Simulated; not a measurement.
**Counterpoise correction, worked out**

The pair of C4H4O (SMILES c1ccoc1, atoms 1–9) and C2H6Zn (SMILES C[Zn]C, atoms 10–18), both closed shells, in one local arrangement (a lower one may exist), relaxed at PBE0-D4/def2-TZVP:

| atom | x (Å) | y (Å) | z (Å) |
| --- | --- | --- | --- |
| C1 | -0.4902 | -0.3899 | -1.6299 |
| C2 | -0.4102 | 1.0146 | -1.3782 |
| C3 | 0.9042 | 1.3315 | -1.4557 |
| O4 | 1.6393 | 0.2364 | -1.7390 |
| C5 | 0.7827 | -0.8026 | -1.8381 |
| H6 | -1.3774 | -1.0015 | -1.6547 |
| H7 | -1.2238 | 1.6920 | -1.1748 |
| H8 | 1.4510 | 2.2518 | -1.3368 |
| H9 | 1.2225 | -1.7598 | -2.0629 |
| C10 | 1.6521 | -0.0810 | 1.7380 |
| Zn11 | -0.2665 | -0.2671 | 1.4609 |
| C12 | -2.2049 | -0.4901 | 1.4251 |
| H13 | 2.0040 | -0.7693 | 2.5115 |
| H14 | 1.8998 | 0.9335 | 2.0632 |
| H15 | 2.2147 | -0.2849 | 0.8245 |
| H16 | -2.6259 | -0.5192 | 2.4337 |
| H17 | -2.6899 | 0.3292 | 0.8870 |
| H18 | -2.4814 | -1.4235 | 0.9260 |

Basis: def2-TZVPPD; cores frozen in the correlated methods. The 3s and 3p shells of Cu and Zn are frozen; filled d shells are correlated.

CCSD(T) total energies in eV:

| system | geometry | basis functions | energy |
| --- | --- | --- | --- |
| pair | pair | all | -56806.35864 |
| C4H4O | as in the pair | all (partner as ghosts) | -6248.97048 |
| C2H6Zn | as in the pair | all (partner as ghosts) | -50557.19645 |
| C4H4O | as in the pair | its own | -6248.93968 |
| C2H6Zn | as in the pair | its own | -50557.14503 |
| C4H4O | free (PBE0-D4 minimum) | its own | -6248.93987 |
| C2H6Zn | free (PBE0-D4 minimum) | its own | -50557.15895 |

Problem. Work out the interaction energy with and without the counterpoise correction, the superposition error, and the binding energy from the relaxed fragments.

Solution. Without correction: -56806.35864 − (-6248.93968) − (-50557.14503) = -0.27393 eV.
With correction (each fragment in the whole basis): -56806.35864 − (-6248.97048) − (-50557.19645) = -0.19171 eV = -4.42 kcal/mol.
The superposition error is the difference, 0.08222 eV, 30 % of the uncorrected value: each fragment borrows its partner's functions.
Deformation from the free shapes: 0.00019 eV for C4H4O and 0.01392 eV for C2H6Zn.
Binding energy from relaxed fragments: -0.19171 + 0.00019 + 0.01392 = -0.17760 eV = -4.10 kcal/mol (electronic, without zero-point energy; negative means bound). For comparison, the corrected interaction energy by CCSD(T) at an estimated basis limit (MP2 extrapolated from triple and quadruple zeta, plus CCSD(T) − MP2 in triple zeta) is -0.224 eV; triple zeta with the correction binds less.

No T1 diagnostic of these runs exceeds 0.014. The restricted Hartree–Fock reference is unstable towards an unrestricted one at one or more of these structures.

For scale, one of the runs: CCSD(T)/def2-TZVPPD, 499 basis functions (an equivalent command: `dft run in.yaml --threads 4 --backend cuda`). The run took 44 s on 4 CPU threads and a share of one NVIDIA H100 (shared host), with 3 GiB of host memory at its peak.
